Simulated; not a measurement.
Ionisation ladder of xenon, from Xe I to Xe XXII. Each ion is in the ground configuration listed by NIST, and IE = E(next ion) - E(this ion). All-electron calculation, non-relativistic Kohn-Sham, PBE, spin-polarised, spherical densities, point nucleus; open shells are filled with parallel spins first (spin-orbit coupling, left out, can overturn this in heavy ions); relativity is left out, which matters for an element this heavy. Program: a radial shooting solver on a logarithmic mesh with Libxc functionals.

| species | configuration | E (hartree) | IE, Delta-SCF (eV) | -e(HOMO) (eV) | HOMO | <r> HOMO (bohr) | IE, NIST (eV) | kind | error (eV) |
|---|---|---|---|---|---|---|---|---|---|
| Xe I | [Xe] | -7234.23321 | 12.391 | 8.290 | 5p | 2.33 | 12.130 | exp. | +0.261 |
| Xe II | [Kr] 4d10 5s2 5p5 | -7233.77785 | 21.070 | 16.623 | 5p down | 2.21 | 20.975 | semi-emp. | +0.095 |
| Xe III | [Kr] 4d10 5s2 5p4 | -7233.00354 | 30.280 | 25.603 | 5p down | 2.12 | 31.05 | semi-emp. | -0.770 |
| Xe IV | [Kr] 4d10 5s2 5p3 | -7231.89079 | 43.114 | 37.865 | 5p up | 2.02 | 42.2 | exp. | +0.914 |
| Xe V | [Kr] 4d10 5s2 5p2 | -7230.30639 | 53.840 | 48.425 | 5p up | 1.96 | 54.1 | semi-emp. | -0.260 |
| Xe VI | [Kr] 4d10 5s2 5p1 | -7228.32782 | 64.801 | 59.292 | 5p up | 1.90 | 66.70 | exp. | -1.902 |
| Xe VII | [Kr] 4d10 5s2 | -7225.94642 | 89.342 | 83.177 | 5s | 1.69 | 91.6 | semi-emp. | -2.258 |
| Xe VIII | [Kr] 4d10 5s1 | -7222.66315 | 103.35 | 96.968 | 5s up | 1.65 | 105.98 | exp. | -2.6 |
| Xe IX | [Kr] 4d10 | -7218.86502 | 181.28 | 169.18 | 4d | 0.847 | 179.8 | exp. | +1.4 |
| Xe X | [Kr] 4d9 | -7212.20322 | 205.94 | 193.49 | 4d down | 0.831 | 202 | theory | +3.9 |
| Xe XI | [Kr] 4d8 | -7204.63497 | 231.29 | 218.51 | 4d down | 0.816 | 229.0 | semi-emp. | +2.3 |
| Xe XII | [Kr] 4d7 | -7196.13539 | 257.25 | 244.17 | 4d down | 0.801 | 255 | theory | +2.2 |
| Xe XIII | [Kr] 4d6 | -7186.68179 | 283.75 | 270.41 | 4d down | 0.788 | 281 | theory | +2.8 |
| Xe XIV | [Kr] 4d5 | -7176.25400 | 318.54 | 304.47 | 4d up | 0.771 | 314 | theory | +4.5 |
| Xe XV | [Kr] 4d4 | -7164.54800 | 347.07 | 332.71 | 4d up | 0.759 | 343 | theory | +4.1 |
| Xe XVI | [Kr] 4d3 | -7151.79327 | 376.18 | 361.53 | 4d up | 0.748 | 374 | theory | +2.2 |
| Xe XVII | [Kr] 4d2 | -7137.96896 | 405.81 | 390.91 | 4d up | 0.736 | 404 | theory | +1.8 |
| Xe XVIII | [Kr] 4d1 | -7123.05585 | 435.90 | 420.78 | 4d up | 0.726 | 434 | theory | +1.9 |
| Xe XIX | [Kr] | -7107.03678 | 549.57 | 533.97 | 4p | 0.696 | 549 | theory | +0.6 |
| Xe XX | [Ar] 3d10 4s2 4p5 | -7086.84064 | 580.75 | 565.17 | 4p down | 0.690 | 582 | theory | -1.2 |
| Xe XXI | [Ar] 3d10 4s2 4p4 | -7065.49846 | 611.77 | 596.31 | 4p down | 0.683 | 616 | theory | -4.2 |
| Xe XXII | [Ar] 3d10 4s2 4p3 | -7043.01631 | 652.56 | 636.24 | 4p up | 0.675 | 650 | theory | +2.6 |

Reference values: NIST Atomic Spectra Database (exp. = measured, semi-emp. = semi-empirical, theory = theoretical value adopted there). Errors are taken from the NIST values before rounding. The ionisation energy per charge of the ion left behind rises most, in proportion, at Xe IX ([Kr] 4d10), from 12.919 to 20.142 eV. Against the entries that are not theoretical the mean signed error is -0.4 % and the largest -2.9 %. Relativity is left out here, which matters for elements this heavy. Open shells are spherical and high-spin; term and fine-structure splittings are not resolved.

Timing: 23 timed runs behind this needed 0.12 to 2.6 s of wall time each (median 0.14 s), on one thread (processor not recorded).
